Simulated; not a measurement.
Species: Ir3+. Configuration: [Xe] 4f14 5d6.

Method: scalar-relativistic Kohn-Sham, LDA (Slater exchange, VWN5 correlation), spin-polarised, spherical densities, finite nucleus; open shells are filled with parallel spins first (spin-orbit coupling, left out, can overturn this in heavy ions); Fermi nuclear charge, rms radius 5.4032 fm; computed with a radial shooting solver on a logarithmic mesh with Libxc functionals.

Energy parts (hartree):
| part | energy |
|---|---|
| total | -17812.0284 |
| kinetic | 19788.7940 |
| electron-nucleus | -44113.6461 |
| Hartree | 6847.9725 |
| exchange-correlation | -335.1488 |

Orbitals (lengths in bohr, moments of r in powers of bohr):
orbital  occ.  eigenvalue (hartree)   <1/r>
1s up       1             -2795.524   92.08
1s down     1             -2795.524   92.08
2s up       1             -490.0878   21.57
2s down     1             -490.0780   21.57
2p up       3             -426.2322   19.35
2p down     3             -426.2240   19.35
3s up       1             -115.5101   7.994
3s down     1             -115.5052   7.994
3p up       3             -96.82945   7.334
3p down     3             -96.82429   7.334
3d up       5             -76.18971   6.916
3d down     5             -76.18226   6.916
4s up       1             -25.53799   3.418
4s down     1             -25.52780   3.418
4p up       3             -19.40588   3.095
4p down     3             -19.39562   3.095
4d up       5             -11.86269   2.766
4d down     5             -11.85043   2.767
5s up       1              -4.80261   1.380
5s down     1              -4.73060   1.388
4f up       7              -3.47368   2.315
4f down     7              -3.45504   2.321
5p up       3              -3.20915   1.173
5p down     3              -3.12189   1.181
5d up       5              -1.40701  0.8391
5d down     1              -1.30921  0.8361
6s up       0              -1.19546  0.5432
6s down     0              -1.12776  0.5281
6p up       0              -0.85624  0.4481
6p down     0              -0.81009  0.4307
6d up       0              -0.47937  0.3166
6d down     0              -0.46176  0.3044
5f up       0              -0.37679  0.3113
5f down     0              -0.35181  0.2789

The highest occupied level is 5d down at -35.625 eV. The electron density at the nucleus is 1.94e+06 e/bohr^3 (large components only). Summed over all electrons, <r^2> = 37.26 bohr^2, which gives a Langevin (diamagnetic) susceptibility term of -29.5 x 10^-6 cm^3/mol.

The calculation behind this took 0.29 s on one thread of Arm Neoverse V2. The host was shared with other jobs.
